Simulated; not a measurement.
All-electron atom: Cr in [Ne] 3s2 3p5 3d6 4s1 (not the ground configuration).

Method: scalar-relativistic Kohn-Sham, exchange-only r2SCAN, spin-polarised, spherical densities, finite nucleus; open shells are filled with parallel spins first; meta-GGA in the generalised Kohn-Sham scheme; Fermi nuclear charge, rms radius 3.6452 fm; computed with a radial shooting solver on a logarithmic mesh with Libxc functionals.

Energy parts (eV):
part                  energy
total             -28527.186
kinetic            28841.014
electron-nucleus  -68051.214
Hartree            11985.142
exchange           -1302.127

Orbitals (lengths in bohr, moments of r in powers of bohr; r(max) is where P^2 peaks; r(90%) holds 90 % of the orbital's charge):
orbital  occ.  eigenvalue (eV)   r(max)  r(90%)
1s up       1        -5909.955  0.04161   0.113
1s down     1        -5909.343  0.04161   0.113
2s up       1        -680.2270   0.2431   0.454
2s down     1        -677.7130   0.2430   0.452
2p up       3        -570.8936   0.1977   0.426
2p down     3        -568.5499   0.1976   0.424
3s up       1         -83.0361   0.7748    1.34
3s down     1         -74.2566   0.7779    1.36
3p up       3         -52.8737   0.7959    1.47
3p down     2         -44.2544   0.8009    1.50
3d up       5          -7.3433   0.8242    2.28
4s up       1          -5.8831    2.600    4.70
3d down     1          -0.1801   0.8575    16.1

The highest occupied level is 3d down at -0.180 eV. The electron density at the nucleus is 1.15e+04 e/bohr^3 (large components only). Spin moment in Bohr magnetons: 6.

Run on one thread of a shared host, so times are rough (Intel(R) Xeon(R) Platinum 8259CL CPU @ 2.50GHz): 0.83 s of CPU time, 0.83 s wall, 38 iterations on 2381 mesh points.

Empty levels of this run are not shown, since the potential may be unsettled where no density lies.
